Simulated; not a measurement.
Reactions of `CO[SiH](Cl)[GeH3]`.

Computed with an electronic-structure code on PBE0-D4/def2-TZVP structures; ΔE is electronic, products minus reactants. CCSD(T)/CBS is the MP2 limit (def2-TZVPP, def2-QZVPP) plus CCSD(T) − MP2 in def2-TZVPP, frozen cores. This one scheme is used for every species. Elements past krypton have def2 core potentials. For Ge, I outer-core shells are correlated without core-valence functions, which leaves a few kJ/mol of doubt a bond. Scalar relativity is left out up to krypton. One conformer a species, not always the lowest.

Task: Order these by ΔE at CCSD(T)/CBS, lowest first. (Estimate.)
A. `CO[SiH](Cl)[GeH3]` + CH₄ → `CO[SiH](C)[GeH3]` + HCl
B. `CO[SiH](Cl)[GeH3]` + H₂O → `CO[SiH](O)Cl` + GeH₄
C. `CO[SiH](Cl)[GeH3]` + H₂S → `CO[SiH](S)Cl` + GeH₄
D. `CO[SiH](Cl)[GeH3]` + HI → `CO[SiH](Cl)I` + GeH₄
E. `CO[SiH](Cl)[GeH3]` + `CCO[SiH3]` → `CO[SiH](Cl)O[SiH3]` + `C[CH2][GeH3]`
F. `CO[SiH](Cl)[GeH3]` + `C[SiH2]N` → `N[SiH2][CH2][GeH3]` + `CO[SiH2]Cl`
G. `CO[SiH](Cl)[GeH3]` + `O[SiH2][SiH2]Cl` → `CO[SiH](Cl)Cl` + `O[SiH2][SiH2][GeH3]`
H. `CO[SiH](Cl)[GeH3]` + `OCS` → `CSCO` + `O[SiH](Cl)[GeH3]`

Result: E (-196.6 kJ/mol), B (-110.2 kJ/mol), D (-83.3 kJ/mol), H (-72.6 kJ/mol), C (-58.3 kJ/mol), G (-37.9 kJ/mol), F (+8.6 kJ/mol), A (+101.7 kJ/mol).

Largest T1 diagnostic: 0.012, for `O[SiH2][SiH2][GeH3]`.

Wall-clock times of runs on species here: PBE0-D4/def2-TZVP vibrational analysis (17 runs), 0.8 s to 4.9 min each. They ran on 2 to 8 threads of various AMD EPYC, Arm Neoverse and Intel Xeon processors (where recorded), plus one NVIDIA H100 GPU for one of the runs. Some shared hosts and GPUs; development build.
